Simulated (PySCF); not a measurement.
Start geometry of `O=c1ccc(=O)c1=O` from GFN2-xTB (Å):
```
atom  x, y, z in Å
O1     2.4548   -0.2940   -0.0958
C2     1.2642   -0.1512   -0.0502
C3     0.2255   -1.2003    0.0442
C4    -1.0102   -0.6818    0.0728
C5    -0.9937    0.7956    0.0022
O6    -1.9308    1.5452    0.0058
C7     0.4954    1.1843   -0.0780
O8     0.9555    2.2853   -0.1459
H9     0.4828   -2.2465    0.0833
H10   -1.9349   -1.2319    0.1391
```

**Question.** What comes out of this run: CAM-B3LYP/def2-SV(P) geometry optimisation, gas phase in PySCF?

**Answer.** 
```
atom  x, y, z in Å
O1     2.4511   -0.3373   -0.0621
C2     1.2639   -0.1747   -0.0312
C3     0.1963   -1.2123   -0.0167
C4    -1.0333   -0.6638    0.0161
C5    -0.9730    0.8240    0.0288
O6    -1.8854    1.6010    0.0548
C7     0.5260    1.1773    0.0004
O8     1.0112    2.2669    0.0026
H9     0.4311   -2.2794   -0.0325
H10   -1.9842   -1.2020    0.0321
```

The energy falls by 1.3 kJ/mol over 8 energy and gradient evaluations, the largest force component goes from 0.0104 to 4.0e-05 Eh/bohr, and the atoms move by 0.012 Å rms after alignment. Among the bonds, C3–H9 and C4–H10 change most and about equally (+0.015 Å). Bonds longer at the end by more than 0.005 Å: 5 of 10; shorter: 0. Rotational constants go from 3642, 2186, 1366 to 3620, 2188, 1364 MHz. The orientation of the end geometry is arbitrary; only internal coordinates are fixed.

The run used 116 basis functions and 68 SCF cycles in all.

Stationary, but not proved a minimum.

The CAM-B3LYP/def2-SV(P) geometry optimisation behind this (10 atoms in its input) took 50 s of wall time on one thread of Arm Neoverse V1, with a peak memory of 0.6 GiB. The host was shared with other jobs, which can slow a run.
